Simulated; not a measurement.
One start relaxed at several levels (unnamed code in def2-TZVP; correlated levels with the program's default frozen cores; the program runs unrestricted): diphosphane, multiplicity 3.

```xyz
6

P     -1.0486    -0.3209     0.4831
P      1.0378     0.2187     0.5666
H     -1.4683     1.0005     0.3679
H     -1.1723    -0.5738    -0.8729
H      1.4641    -1.0503     0.1715
H      1.1872     0.7258    -0.7161
```
Charge 0, spin multiplicity 3.

MP2 started from a stationary point reached with r2SCANh/def2-TZVP; CCSD(T) started from a stationary point reached with r2SCANh/def2-TZVP. Bonds are judged by distance (1.2 times the sum of covalent radii, 1.32 for bridging hydrogen, 1.5 where pieces are held stiffly; atoms across a flat four-ring of two O, N, S or halogen bridges, and doubly bridged s-block atoms, are not joined).

The multiplicity alone is fixed; the levels may sit in different spatial states.

```tsv
level	first stationary point	lowering from it (kcal/mol)	final structure	point group	P–H bonds (Å)	lowest mode (cm⁻¹)	rough cost (core-s, shared machine)
r2SCANh	very flat minimum (lowest mode 15 cm⁻¹; its symmetry is not resolved)	0.0	complex of H2P + H2P (closest contact P···P 3.1 Å)	C1	1.417 to 1.429	15	300
CAM-B3LYP	shallow minimum of a very loose contact (lowest mode 39 cm⁻¹)	0.0	complex of H2P + H2P (closest contact P···P 3.7 Å)	Cs	1.417 to 1.419	39	200
MP2	shallow minimum of a very loose contact (lowest mode 42 cm⁻¹)	0.0	complex of H2P + H2P (closest contact P···P 3.7 Å)	Cs	1.414 to 1.415	42	200 (from a pre-relaxed start)
CCSD(T)	shallow minimum of a very loose contact (lowest mode 34 cm⁻¹)	0.0	(withheld)	Cs	(withheld)	34	4000 (from a pre-relaxed start)
```

Problem. Estimate the withheld CCSD(T) entries.

Solution. 
- CCSD(T), final structure: complex of H2P + H2P (closest contact P···P 3.8 Å)
- CCSD(T), P–H bonds (Å): 1.421 to 1.422

Which piece holds the spin is not read from the run.
r2SCANh: At this level the state lies 55.9 kcal/mol above the end found at multiplicity 1.
r2SCANh: At the end point <S²> = 2.02.
CAM-B3LYP: At this level the state lies 56.0 kcal/mol above the end found at multiplicity 1.
CAM-B3LYP: At the end point <S²> = 2.01.
CAM-B3LYP, MP2, CCSD(T): Distances between the pieces and their soft modes are only loosely converged.
MP2: At this level the state lies 60.0 kcal/mol above the end found at multiplicity 1.
MP2, CCSD(T): At the end point <S²> of the reference = 2.04.
CCSD(T): At this level the state lies 56.7 kcal/mol above the end found at multiplicity 1.
